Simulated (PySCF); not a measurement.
C₅H₅F₃.
Structure used (GFN2-xTB), in Å, numbered top down from 1:
```
atom  x, y, z in Å
C1     2.675   -0.552   -0.374
C2     1.334   -0.027   -0.325
C3     0.223    0.422   -0.321
C4    -1.133    0.927   -0.245
F5    -1.307    1.730    0.867
C6    -2.175   -0.208   -0.169
F7    -2.480   -0.634   -1.417
F8    -1.719   -1.284    0.502
H9     3.372    0.178    0.036
H10    2.732   -1.469    0.212
H11    2.950   -0.769   -1.405
H12   -1.374    1.550   -1.119
H13   -3.101    0.136    0.319
```

Structure optimised with GFN2-xTB, isolated species.

Masses are those of the commonest isotopes; rigid-rotor values at the optimised geometry. The values belong to one conformer with, in the numbering `[CH3:1][C:2]#[C:3][C@H:4]([F:5])[CH:6]([F:7])[F:8]`, C3–C4–C6–F7 -85°.

Question: Give the principal moments of inertia and the rotational constants in cm⁻¹.

Answer: Ia = 180.10, Ib = 408.23, Ic = 491.89 u·Å²; 505379 MHz·u·Å²/I gives 2806, 1238 and 1027 MHz, that is A = 0.09360, B = 0.04129, C = 0.03427 cm⁻¹.

Question: What kind of rotor is it?

Answer: An asymmetric top. Ray's parameter κ = (2B − A − C)/(A − C) = -0.763; −1 is the prolate and +1 the oblate limit.

Question: Is it planar, by Δ = Ic − Ia − Ib?

Answer: Not planar: Δ = Ic − Ia − Ib = -96.44 u·Å². For a rigid frame Δ = −2 Σ m c², so Σ m c² = 48.22 u·Å² lies off the ab plane: 4.01 from hydrogen and 44.21 from heavier atoms. The atom farthest from that plane is 1.50 Å away.

Question: Give the other two planar moments, Paa and Pbb, and the rms extents of the mass along the axes.

Answer: Paa = Σ m a² = (Ib + Ic − Ia)/2 = 360.01 and Pbb = Σ m b² = (Ia + Ic − Ib)/2 = 131.88 u·Å². With the mass M = 122.03 u, the rms extents √(P/M) along a, b and c are 1.72, 1.04, 0.63 Å.

Question: Estimate the classical rotational partition function at 10 K, 50 K and 298.15 K.

Answer: Point group C1, symmetry number σ = 1; q = (√π/σ)·√((kT/h)³/(ABC)), k/h = 20836.6 MHz/K: 2820 at 10 K, 31500 at 50 K, 459000 at 298.15 K.

No GFN2-xTB frequencies stand behind this structure, so it isn't proved a minimum. Zero-point vibration and centrifugal distortion are left out.

All values are computed, not measured.

Timing: the B3LYP/pcJ-1 indirect spin-spin coupling run behind this (13 atoms in its input) took 1.8 min (wall time) on one thread (processor not recorded).
